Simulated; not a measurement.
Values are calculated unless marked as measured or tabulated.
Neutral roentgenium, 111 electrons, occupied as [Rn] 5f14 6d10 6f1 (a chosen configuration; the ground configuration is not known). Code: a radial shooting solver on a logarithmic mesh with Libxc functionals. Model: Dirac Kohn-Sham, PBE, spin-unpolarised, spherical densities, finite nucleus; open shells fill j = l - 1/2 first; Fermi nuclear charge, rms radius 6.05 fm (estimated from 0.836 A^(1/3) + 0.57 fm).

Normalised radial functions P(r) = r R(r) (large component), r in bohr:

```
   r/bohr * 7s1/2, o 7p1/2 (the largest magnitude, 0.719, reaches the edge; | marks zero, & curves that meet)
 0.002381                             |o *
 0.003468                             |o *
 0.005011                             | &
 0.007239                             |*o
  0.01054                             *  o
  0.01523                           * |  o
  0.02201                          *  | o
  0.03206                          *  |o
  0.04632                           o *
  0.06692                         o   |   *
  0.09747                           o |   *
   0.1408                         *   |   o
   0.2035                       *     |   o
   0.2963                         o   |    *
   0.4282                       o     |       *
   0.6186                     *       |    o
    0.901                 *           |          o
    1.302                          o  |         *
    1.881         o                   |                          *
    2.718     o                       |                       *
    3.958             o               |          *
    5.719                      o      |  *
    8.263                            o*
    12.03                             &
    17.39                             &
    25.12                             &
    36.59                             &
    52.87                             &
```

7s1/2 (empty): eigenvalue -14.607 eV, 6 radial nodes at r = 0.0104, 0.0455, 0.119, 0.256, 0.521, 1.13 bohr, <r> = 2.45 bohr, 90 % of the charge inside 3.57 bohr. 7p1/2 (empty): eigenvalue -7.728 eV, 5 radial nodes at r = 0.0363, 0.111, 0.253, 0.535, 1.23 bohr, <r> = 3.05 bohr, 90 % of the charge inside 4.54 bohr.

Timing: the run behind this needed 0.26 s of wall time on one thread of Arm Neoverse V2. The host was shared, so the time is rough.
